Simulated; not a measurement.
Po2+, 82 electrons, occupied as [Xe] 4f14 5d10 6s1.5 6p2 5f0.5 (fractional occupations, a model configuration). All-electron calculation, scalar-relativistic Kohn-Sham, PBEsol, spin-polarised, spherical densities, finite nucleus; open shells are filled with parallel spins first (spin-orbit coupling, left out, can overturn this in heavy ions); Fermi nuclear charge, rms radius 5.5628 fm. Program: a radial shooting solver on a logarithmic mesh with Libxc functionals.

Radial electron density D(r) = 4 pi r^2 rho(r):

```
   r/bohr * D(r) (the largest magnitude, 160, reaches the edge; | marks zero)
 0.002534 |               *
 0.002973 |                  *
 0.003489 |                      *
 0.004095 |                         *
 0.004805 |                             *
 0.005639 |                                 *
 0.006617 |                                    *
 0.007765 |                                      *
 0.009113 |                                       *
  0.01069 |                                        *
  0.01255 |                                       *
  0.01473 |                                     *
  0.01728 |                                    *
  0.02028 |                                   *
   0.0238 |                                    *
  0.02815 |                                        *
  0.03304 |                                             *
  0.03877 |                                                   *
   0.0455 |                                                      *
  0.05339 |                                                     *
  0.06266 |                                                 *
  0.07353 |                                            *
  0.08629 |                                          *
   0.1013 |                                             *
   0.1188 |                                                  *
   0.1394 |                                                   *
   0.1636 |                                             *
    0.192 |                                    *
   0.2254 |                              *
   0.2645 |                              *
   0.3103 |                                  *
   0.3671 |                                  *
   0.4308 |                           *
   0.5056 |                   *
   0.5933 |            *
   0.6962 |          *
    0.817 |         *
   0.9588 |       *
    1.125 |     *
     1.32 |   *
    1.549 |  *
    1.818 | *
    2.134 |*
    2.504 |*
    2.939 *
    3.448 *
    4.047 *
    4.787 *
    5.618 *
    6.592 *
    7.736 *
    9.079 *
    10.65 *
     12.5 *
```

D(r) has 4 maxima, at r = 0.0102, 0.0481, 0.133, 0.339 bohr, and minima at 0.0200, 0.0856, 0.240 bohr, inside which lie 1.87, 10.99, 29.99 electrons.

Time and hardware: the run behind this took 0.4 s of wall time on one thread (processor not recorded).
